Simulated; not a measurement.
A set of 12 reactions (group exchange), with CCSD(T)/CBS values in kJ/mol:

```json
{"reaction": "`N=C[SiH2]F` + `NC(F)OCF` → `NC(F)O[SiH2]F` + `N=CCF`", "ΔE": "-145.8"}
{"reaction": "`C[S][Al]([NH2])[F]` + `CC` → `C[CH2][Al]([NH2])[F]` + CH₃SH", "ΔE": "113.0"}
{"reaction": "`B[CH2][Ga]([CH3])[F]` + `[OH][SnH2][F]` → `[BH2][SnH]([OH])[F]` + `[CH3][Ga]([CH3])[F]`", "ΔE": "40.0"}
{"reaction": "`B/C=C(/O)F` + CH₄ → `B/C=C(/C)F` + H₂O", "ΔE": "-6.7"}
{"reaction": "`FB(F)[SeH]` + `O[SiH2][SiH3]` → `O[SiH2][SiH2][SeH]` + `FBF`", "ΔE": "-19.9"}
{"reaction": "`[AlH2][Se][SiH3]` + `BOCF` → `FCOB[SiH3]` + `[AlH2][SeH]`", "ΔE": "91.4"}
{"reaction": "`OB(O)F` + `[CH3][GeH3]` → `[CH3][GeH2][B](O)O` + H–F", "ΔE": "153.8"}
{"reaction": "`[SiH3]C1CC1` + `S=[CH][GeH3]` → `[SiH3][C](=S)[GeH3]` + `C1CC1`", "ΔE": "2.5"}
{"reaction": "`N[Si](N)(O)O` + `NC[SiH](N)F` → `N[SiH](F)[Si](N)(O)O` + `NCN`", "ΔE": "144.2"}
{"reaction": "`OC1([SeH])CC1` + `OC=S` → `OC(=S)[SeH]` + `OC1CC1`", "ΔE": "-24.6"}
{"reaction": "`CO[CH2][ZnH]` + `OCCO` → `O[CH2][ZnH]` + `COCCO`", "ΔE": "9.5"}
{"reaction": "`[BH2][Al]([NH2])[NH2]` + `CCC(C)(C)C` → `C[CH2][Al]([NH2])[NH2]` + `BC(C)(C)C`", "ΔE": "-43.5"}
```

Gas-phase electronic energies from the program, PBE0-D4/def2-TZVP geometries. CCSD(T)/CBS adds triple-zeta CCSD(T) − MP2 to the extrapolated MP2 energy (def2 sets, frozen cores). This one scheme is used for every species. Double bonds are as drawn, so ΔE can hold a change between cis and trans. DFT in def2-TZVPP. B3LYP here is the variant with VWN-RPA as its local correlation; programs differ in this. Elements past krypton have def2 core potentials. For Ga, Ge, Se, Sn outer-core shells are correlated without core-valence functions, which leaves a few kJ/mol of doubt a bond. Scalar relativity is left out up to krypton. One conformer a species, not always the lowest.

(1) Give the mean, mean absolute and largest difference (level minus CCSD(T)/CBS, kJ/mol) for: PBE-D4, PBE0-D4, B3LYP-D4, ωB97M-V, B2PLYP, PBE, r2SCAN, HF/def2-TZVPP, MP2/def2-TZVPP, CCSD/def2-TZVPP, CCSD(T)/def2-TZVPP, HF/CBS(def2), MP2/CBS(def2), CCSD/CBS(def2). (Best estimate.)

The largest T1 diagnostic in the set is 0.018, for `OC=S` (customary mark 0.02).

CCSD(T)/CBS is a level of theory with its own doubt, and the functionals carry their triple-zeta basis error, so these figures describe this set and don't rank the functionals.

## Answers

(1) The calculation gave: 
| level | mean | mean absolute | largest |
| --- | --- | --- | --- |
| PBE-D4 | -2.1 | 9.3 | -27.6 |
| PBE0-D4 | -0.2 | 5.3 | -15.3 |
| B3LYP-D4 | 0.1 | 5.2 | 14.4 |
| ωB97M-V | 2.1 | 4.7 | 13.3 |
| B2PLYP | 1.4 | 4.5 | 14.4 |
| PBE | -1.5 | 9.6 | -27.8 |
| r2SCAN | 2.0 | 7.3 | 21.7 |
| HF/def2-TZVPP | 6.6 | 9.4 | 48.2 |
| MP2/def2-TZVPP | 1.6 | 3.7 | 8.0 |
| CCSD/def2-TZVPP | 2.0 | 3.1 | 11.4 |
| CCSD(T)/def2-TZVPP | 1.5 | 3.0 | 5.9 |
| HF/CBS(def2) | 6.5 | 9.6 | 49.1 |
| MP2/CBS(def2) | 0.0 | 4.7 | 13.0 |
| CCSD/CBS(def2) | 0.5 | 1.6 | 5.8 |

Wall-clock times of runs on species here (2 to 20 atoms): PBE-D4/def2-TZVPP single point (48 runs), 0.2 to 13 s each on 2 to 4 threads, plus one NVIDIA H100 GPU for 2 of the runs; PBE0-D4/def2-TZVPP single point (48 runs), 0.15 to 11 s each on 2 to 4 threads, plus one NVIDIA H100 GPU for 2 of the runs; B97M-V/def2-TZVPP single point (39 runs), 0.45 to 25 s each on 2 to 4 threads, plus one NVIDIA H100 GPU for one of the runs; wB97M-V/def2-TZVPP single point (48 runs), 0.55 to 37 s each on 2 to 4 threads, plus one NVIDIA H100 GPU for 2 of the runs; CCSD(T)/def2-TZVPP single point (46 runs), 0.25 s to 18 min each on 2 to 4 threads, plus one NVIDIA H100 GPU for 6 of the runs; PBE0-D4/def2-TZVP vibrational analysis (38 runs), 0.8 s to 5.3 min each on 2 to 4 threads. They ran on various AMD EPYC, Arm Neoverse and Intel Xeon processors (where recorded). Some hosts and some GPUs were shared, and the program was a development build.
